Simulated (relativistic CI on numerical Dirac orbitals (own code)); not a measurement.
Inner-shell lines of In XXIX

Method of calculation: Dirac-Coulomb-Breit CI, orbitals from a KLI potential per configuration, QED by a radiative potential, unscaled Slater integrals (own radial code, finite nucleus).

Configurations in the expansion (outside the closed core 1s2 2p6 3s2 3p6): 2s2 3d3, 2s 3d3 4p. Levels of other configurations are missing.

The table holds the strongest lines. The upper levels have an inner-shell vacancy. Auger decay, open to those above the ionisation limit, is not computed, and radiative decays to configurations outside the model are missing too. Absolute energies can be off by a few tenths of a per cent, so close lines can change order. LS names give the leading component, which can be well under half, for lower levels too. Brackets number the levels in order of energy.

```tsv
E (eV)	Upper	Lower	A (s⁻¹)	gA (s⁻¹)
4604.3	2s 3d3 4p 4G°_11/2 [31]	2s2 3d3 4F_9/2 [4]	1.01e+13	1.22e+14
4608.1	2s 3d3 4p 4H°_13/2 [73]	2s2 3d3 2H_11/2 [12]	1.02e+13	1.43e+14
4621.4	2s 3d3 4p 4G°_11/2 [71]	2s2 3d3 4F_9/2 [4]	7.51e+12	9.01e+13
4621.4	2s 3d3 4p 4F°_5/2 [55]	2s2 3d3 4F_5/2 [2]	1.49e+13	8.96e+13
4621.7	2s 3d3 4p 4F°_9/2 [74]	2s2 3d3 4F_9/2 [4]	1.39e+13	1.39e+14
4622.4	2s 3d3 4p 4H°_13/2 [132]	2s2 3d3 2H_11/2 [12]	6.64e+12	9.30e+13
4622.6	2s 3d3 4p 4D°_7/2 [77]	2s2 3d3 4F_9/2 [4]	1.11e+13	8.86e+13
4622.7	2s 3d3 4p 4H°_11/2 [112]	2s2 3d3 2H_9/2 [8]	9.78e+12	1.17e+14
4622.9	2s 3d3 4p 4G°_11/2 [158]	2s2 3d3 2G_9/2 [14]	7.83e+12	9.40e+13
4624.5	2s 3d3 4p 2H°_11/2 [145]	2s2 3d3 2H_11/2 [12]	1.43e+13	1.72e+14
4624.6	2s 3d3 4p 2H°_9/2 [119]	2s2 3d3 2H_9/2 [8]	1.65e+13	1.65e+14
4626.0	2s 3d3 4p 2G°_9/2 [184]	2s2 3d3 2F_7/2 [16]	1.23e+13	1.23e+14
4626.3	2s 3d3 4p 2G°_7/2 [125]	2s2 3d3 2H_9/2 [8]	1.17e+13	9.37e+13
4626.5	2s 3d3 4p 2F°_7/2 [186]	2s2 3d3 2F_7/2 [16]	1.58e+13	1.26e+14
4627.7	2s 3d3 4p 4H°_13/2 [157]	2s2 3d3 2H_11/2 [12]	1.20e+13	1.68e+14
4628.0	2s 3d3 4p 2F°_7/2 [226]	2s2 3d3 2D_5/2 [19]	1.73e+13	1.38e+14
4628.9	2s 3d3 4p 2F°_5/2 [225]	2s2 3d3 2D_3/2 [18]	2.26e+13	1.36e+14
4633.7	2s 3d3 4p 2H°_11/2 [200]	2s2 3d3 2G_9/2 [14]	1.25e+13	1.50e+14
4633.9	2s 3d3 4p 2G°_9/2 [208]	2s2 3d3 2F_7/2 [16]	9.27e+12	9.27e+13
4635.8	2s 3d3 4p 2I°_13/2 [193]	2s2 3d3 2H_11/2 [12]	8.77e+12	1.23e+14
```

Timing: the calculation behind this took 0.31 s of wall time on one thread (processor not recorded).
